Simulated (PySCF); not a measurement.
## Does the structure fit the spectrum?

A compound C5H8FNSi gives the data below (simulated from a calculation) and was assigned the structure `C[C@H]([SiH3])/C(C#N)=C/F`.

¹³C{¹H} NMR (computed): δ 156.6 (CH2), 128.3 (C), 122.9 (C), 0.2 (CH3, 2C).

¹H NMR (600 MHz, computed): δ 7.05 (m, 1H), 6.83 (m, 1H), 0.49 (m, 6H).

- GFN2-xTB structure
- GIAO PBE0/pcSseg-1 shieldings
- run in PySCF 2.14
- a single conformation, one averaged value for each set of equivalent atoms, no relativistic terms, no solvent

References, each an isolated molecule treated in the same way: ¹H (σref 31.72), ¹³C (σref 186.93) vs TMS.

Question: Compare with the shifts computed for the proposed structure, pairing carbons in order of shift.

Answer: Atom-mapped SMILES (the numbers label the heavy atoms): `[CH3:1][C@H:2]([SiH3:3])/[C:4]([C:5]#[N:6])=[CH:7]/[F:8]`; H(Xn) means a hydrogen on atom n.

```
atom  computed for proposal  given list  difference
  C7                  167.2       156.6       +10.6
  C5                  117.6       128.3       -10.7
  C4                  108.9       122.9       -14.0
  C2                   20.9         0.2       +20.7
  C1                   18.8         0.2       +18.6
```

The rms difference is 15.5 ppm and the largest +20.7 ppm at C2 (allylic sp3 CH bonded to Si). The proposal also would give 5 carbon signals, not 4. The carbon types in order of shift don't match either: CH, C, C, CH, CH3 for the proposal against CH2, C, C, CH3, CH3 in the data. The proposal doesn't fit.

Question: Which isomer fits?

Answer: `InChI=1S/C5H8FNSi/c1-5(4-7)8(2,3)6/h1H2,2-3H3`.

- Carbon types of the structure: 2 × C, 1 × CH2, 2 × CH3, which accounts for all hydrogens.
- δC 156.6: terminal =CH2 carbon; an sp2 carbon of a C=C bond.
- δC 128.3: fully substituted alkene carbon; the olefinic region.
- δC 122.9: nitrile carbon; this is the usual window of a C≡N carbon, which has no attached hydrogen.
- δH 0.49: hydrogen on a methyl carbon bonded to Si; an electropositive neighbour shields it, as in TMS itself.

Other isomers checked: N=C1C[SiH](/C=C/F)C1 (rms 30.8 ppm).

The shifts were computed for this structure.

Splittings by ¹⁹F in the carbon and heteronuclear signals aren't shown, as no couplings were computed. Shifts are as computed. Against solution values, carbons near 30 ppm lie about +3 ppm off and those near 130 ppm about +5 ppm. Of 1309 compounds with measured shifts, 239 miss one by over three times the rms of a fit or turn the order of signals round; such compounds aren't used in these exercises. No couplings were computed; multiplicities are counted from neighbouring protons, with m where these are inequivalent, close in shift, in a saturated or five-membered ring or joined by F or P, and br s for small geminal =CH2 splittings.

Timing: 3 timed runs behind this (PBE0/pcSseg-1 NMR shielding; inputs of 16 atoms) took 26 to 52 s of wall time each, on one thread of various Arm Neoverse processors. The hosts were shared with other jobs.
